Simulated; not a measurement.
Relaxation of SiH(Me)3 (intended: bonds 9 C–H, 3 C–Si, 1 H–Si; all coordinates scaled by 1.25). Method: PBE0/def2-TZVP, unrestricted as run, in the triplet state (the molecule's ground state is a closed-shell singlet).

Input:
```yaml
crystal:
  periodic: [false, false, false]
  atoms:
    - { symbol: Si, position_ang: [0.0761, 0.2811, 0.582] }
    - { symbol: C, position_ang: [-1.165, 1.7303, -0.8395] }
    - { symbol: C, position_ang: [2.212, -0.1385, -0.3788] }
    - { symbol: C, position_ang: [-1.0961, -1.7727, 0.8436] }
    - { symbol: H, position_ang: [0.292, 1.0778, 2.2311] }
    - { symbol: H, position_ang: [-1.3504, 1.1851, -2.0698] }
    - { symbol: H, position_ang: [-2.3915, 1.9964, -0.3226] }
    - { symbol: H, position_ang: [-0.5284, 2.9168, -1.011] }
    - { symbol: H, position_ang: [2.9529, -0.9611, 0.4066] }
    - { symbol: H, position_ang: [2.1045, -0.7266, -1.5984] }
    - { symbol: H, position_ang: [2.9141, 1.0118, -0.5414] }
    - { symbol: H, position_ang: [-1.2797, -2.3985, -0.3479] }
    - { symbol: H, position_ang: [-2.3212, -1.5746, 1.3932] }
    - { symbol: H, position_ang: [-0.4194, -2.6271, 1.6527] }
basis:
  gaussian: { orbitals: def2-TZVP }
hamiltonian:
  xc: pbe0
magnetization:
  spin_polarized: true
  initial_magnetization: 2
relax:
  f_tol: 0.004
  max_steps: 150
  escape_saddle: false
```

Output:

```
[...]
these checks for a lower state are left out or cut short: starts, cluster_reference, orbital_swaps, neighbouring_geometries, increment
integrals: 0.10 GiB planned
1248 factors; their error is unknown
mean field: 1.11 GiB planned
mean field -11142.92785898 eV, -409.4950458698 hartree, gradient 1.5e-5 eV, S^2 2.006899; 0 other end points of the search recorded, 0 dependent functions left out
the calculation of the forces begins
reference -11142.92789778 eV, -409.4950472957 hartree; 22, 20 occupied and 168, 170 virtual orbitals, 1248 factors
relax step 147: F+E_penalty+E_count = -11142.92785898 eV  Δ(F+E_penalty+E_count) = -3.411e-5 eV  max|allowed force component| = 1.931e-2 eV/Å  Δτ_max = 0.0234 Å  (32 SCF iters, accepted)
these checks for a lower state are left out or cut short: starts, cluster_reference, orbital_swaps, neighbouring_geometries, increment
integrals: 0.10 GiB planned
1248 factors; their error is unknown
mean field: 1.11 GiB planned
mean field -11142.92786731 eV, -409.4950461759 hartree, gradient 2.5e-5 eV, S^2 2.006900; 0 other end points of the search recorded, 0 dependent functions left out
the calculation of the forces begins
reference -11142.92790612 eV, -409.4950476020 hartree; 22, 20 occupied and 168, 170 virtual orbitals, 1248 factors
relax step 148: F+E_penalty+E_count = -11142.92786731 eV  Δ(F+E_penalty+E_count) = -8.329e-6 eV  max|allowed force component| = 1.767e-2 eV/Å  Δτ_max = 0.0094 Å  (26 SCF iters, accepted)
these checks for a lower state are left out or cut short: starts, cluster_reference, orbital_swaps, neighbouring_geometries, increment
integrals: 0.10 GiB planned
1248 factors; their error is unknown
mean field: 1.11 GiB planned
mean field -11142.92788341 eV, -409.4950467676 hartree, gradient 1.5e-5 eV, S^2 2.006903; 0 other end points of the search recorded, 0 dependent functions left out
the calculation of the forces begins
reference -11142.92792224 eV, -409.4950481944 hartree; 22, 20 occupied and 168, 170 virtual orbitals, 1248 factors
relax step 149: F+E_penalty+E_count = -11142.92788341 eV  Δ(F+E_penalty+E_count) = -1.610e-5 eV  max|allowed force component| = 9.806e-3 eV/Å  Δτ_max = 0.0207 Å  (33 SCF iters, accepted)
these checks for a lower state are left out or cut short: starts, cluster_reference, orbital_swaps, neighbouring_geometries, increment
integrals: 0.10 GiB planned
1248 factors; their error is unknown
mean field: 1.11 GiB planned
mean field evaluation 1120: about -11142.9279 eV, gradient 2.5e-4 eV
mean field -11142.92789681 eV, -409.4950472601 hartree, gradient 1.7e-5 eV, S^2 2.006901; 0 other end points of the search recorded, 0 dependent functions left out
the calculation of the forces begins
reference -11142.92793565 eV, -409.4950486873 hartree; 22, 20 occupied and 168, 170 virtual orbitals, 1248 factors
relax step 150: F+E_penalty+E_count = -11142.92789681 eV  Δ(F+E_penalty+E_count) = -1.340e-5 eV  max|allowed force component| = 5.114e-3 eV/Å  Δτ_max = 0.0086 Å  (27 SCF iters, accepted)
Unfinished report: …
this run last wrote the structure of step 150 to last_step.txt
Error: geometry relaxation did not converge after 150 steps: max|allowed force component| = 5.11e-3 eV/Å (threshold 4.0e-3). Raise `relax.max_steps` over both its present limit and 150, loosen `relax.f_tol`, or start from a geometry closer to equilibrium. Where this run's directory can be resumed (`checkpoint.write`), a resume goes on for up to `relax.max_steps` more
```

Convergence was not reached. Cause: geometry relaxation did not converge after 150 steps: max|allowed force component| = 5.11e-3 eV/Å (threshold 4.0e-3). Raise `relax.max_steps` over both its present limit and 150, loosen `relax.f_tol`, or start from a geometry closer to equilibrium. On the triplet surface the molecule did not stay whole: one Si–C bond broke early in the run, and the last steps move a methyl radical and a dimethylsilyl radical against each other on a very flat surface. The energies shown belong to this pair of fragments, not to intact SiH(Me)3.
